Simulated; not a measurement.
Calculated with an electronic-structure code (gas phase, PBE0-D4/def2-TZVP geometries, no zero-point term in ΔE). CCSD(T)/CBS adds triple-zeta CCSD(T) − MP2 to the extrapolated MP2 energy (def2 sets, frozen cores). DFT in def2-TZVPP. Elements past krypton have def2 core potentials. For Sn outer-core shells are correlated without core-valence functions, which leaves a few kJ/mol of doubt a bond. Each species was taken in one conformer, which may not be the lowest.

Consider the formal exchange of groups at a B–C bond: `ClB[CH2][SnH3]` + `CCBO` → `CCB(O)BCl` + `[CH3][SnH3]`.

| level | ΔE (kJ/mol) |
| --- | --- |
| r2SCAN-D4 | 61.8 |
| r2SCAN | 62.1 |
| SCS-MP2/def2-QZVPP | 64.6 |
| MP2/CBS(def2) | 68.6 |

What does CCSD(T)/CBS give? (Estimate.)

Computed: +60.3 kJ/mol. The listed levels differ from it by 1.5, 1.8, 4.3, 8.3 kJ/mol.

Largest T1 diagnostic among the species: 0.013.

CCSD(T)/CBS has its own doubt, a few kJ/mol and more with outer-core shells, so smaller differences from it don't rank the levels.

Wall times of runs on species here (8 to 13 atoms): PBE0-D4/def2-TZVPP single point (4 runs), 0.95 to 5.5 s each; PBE0-D4/def2-TZVP vibrational analysis (3 runs), 30 s to 4 min each. They ran on 2 to 4 threads of Arm Neoverse V1 (where recorded). Some hosts were shared with other jobs. The program was a development build.
